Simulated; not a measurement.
Program: an electronic-structure code. Geometries: PBE0-D4/def2-TZVP. ΔE: electronic, gas phase. CBS: MP2 limit from def2 TZ/QZ plus the TZ coupled-cluster correction, frozen cores. DFT in def2-TZVPP. B3LYP here is the variant with VWN-RPA as its local correlation; programs differ in this. Elements past krypton have def2 core potentials. For Ge, Mo outer-core shells are correlated without core-valence functions, which leaves a few kJ/mol of doubt a bond. Scalar relativity is left out up to krypton. One conformer a species, not always the lowest.

Consider the redistribution: `C[NH][GeH]([F])[Cl]` + `C[O][Mo](=[O])(=[O])[O]C` → `C[NH][GeH]([Cl])[O]C` + `C[O][Mo](=[O])(=[O])[F]`.

| level | ΔE (kcal/mol) | difference from CCSD(T)/CBS |
| --- | --- | --- |
| PBE-D4 | 2.8 | 0.0 |
| r2SCAN-D4 | 3.0 | 0.2 |
| PBE0-D4 | 2.8 | 0.0 |
| B3LYP-D4 | 3.4 | 0.6 |
| ωB97X-V | 2.0 | -0.8 |
| ωB97M-V | 2.0 | -0.8 |
| B2PLYP | 3.4 | 0.6 |
| PBE | 3.2 | 0.4 |
| r2SCAN | 3.1 | 0.3 |
| PBE0 | 3.1 | 0.3 |
| B3LYP | 3.9 | 1.1 |
| HF/def2-TZVPP | 4.2 | 1.4 |
| MP2/def2-TZVPP | 2.8 | 0.0 |
| SCS-MP2/def2-TZVPP | 2.7 | -0.1 |
| CCSD/def2-TZVPP | 2.8 | 0.0 |
| CCSD(T)/def2-TZVPP | 2.9 | 0.1 |
| HF/def2-QZVPP | 4.4 | 1.6 |
| MP2/def2-QZVPP | 2.8 | 0.0 |
| SCS-MP2/def2-QZVPP | 2.8 | 0.0 |
| HF/CBS(def2) | 4.4 | 1.6 |
| MP2/CBS(def2) | 2.6 | -0.2 |
| CCSD/CBS(def2) | 2.7 | -0.1 |
| CCSD(T)/CBS | 2.8 | 0 |

Largest T1 diagnostic among the species: 0.024, so the coupled-cluster value is less sure than usual.

In def2-TZVPP, CCSD(T) changes the Hartree–Fock value by −1.2 kcal/mol (the triples alone add +0.1 kcal/mol) and MP2 changes it by −1.4 kcal/mol.

CCSD(T)/CBS has its own doubt, a few kJ/mol and more with outer-core shells, so smaller differences from it don't rank the levels.

Wall times of runs on species here (9 to 14 atoms): PBE-D4/def2-TZVPP single point (4 runs), 2.3 to 7.5 s each on 2 to 4 threads, plus one NVIDIA H100 GPU for 2 of the runs; PBE0-D4/def2-TZVP vibrational analysis (3 runs), 96 s to 2.7 min each on 2 to 4 threads, plus one NVIDIA H100 GPU for 2 of the runs. They ran on AMD EPYC 7R13 or Arm Neoverse V1. The hosts and some GPUs were shared, and the program was a development build.
